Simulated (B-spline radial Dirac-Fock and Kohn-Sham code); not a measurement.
Magnetic form factor of the 3d shell of Fm⁸⁰⁺

System: the Fm⁸⁰⁺ ion, 1s2 2s2 2p6 3s2 3p6 3d2.

The computed values come from a B-spline atomic structure program: relativistic Hartree-Fock (Dirac-Fock) wave functions, averaged over the configuration. ⟨j_K⟩ is the integral of the 3d radial density with the spherical Bessel function j_K(4πsr), s = sin θ/λ.

| s (Å⁻¹) | ⟨j0⟩ | ⟨j2⟩ | ⟨j4⟩ |
| --- | --- | --- | --- |
| 0 | 1.0000 | 0.0000 | 0.0000 |
| 0.05 | 0.9997 | 0.0001 | 0.0000 |
| 0.1 | 0.9989 | 0.0005 | 0.0000 |
| 0.15 | 0.9975 | 0.0010 | 0.0000 |
| 0.2 | 0.9955 | 0.0018 | 0.0000 |
| 0.25 | 0.9930 | 0.0028 | 0.0000 |
| 0.3 | 0.9899 | 0.0040 | 0.0000 |
| 0.35 | 0.9862 | 0.0055 | 0.0000 |
| 0.4 | 0.9821 | 0.0071 | 0.0000 |
| 0.45 | 0.9774 | 0.0090 | 0.0000 |
| 0.5 | 0.9721 | 0.0111 | 0.0000 |
| 0.6 | 0.9601 | 0.0158 | 0.0001 |
| 0.7 | 0.9461 | 0.0213 | 0.0002 |
| 0.8 | 0.9302 | 0.0275 | 0.0003 |
| 0.9 | 0.9124 | 0.0343 | 0.0005 |
| 1 | 0.8930 | 0.0418 | 0.0008 |
| 1.1 | 0.8721 | 0.0497 | 0.0011 |
| 1.2 | 0.8496 | 0.0581 | 0.0015 |
| 1.4 | 0.8010 | 0.0759 | 0.0027 |
| 1.6 | 0.7483 | 0.0945 | 0.0044 |

Radial moments of the shell: ⟨r²⟩ = 0.01535, ⟨r⁴⟩ = 0.0003924, ⟨r⁶⟩ = 1.505e-05 in powers of bohr.
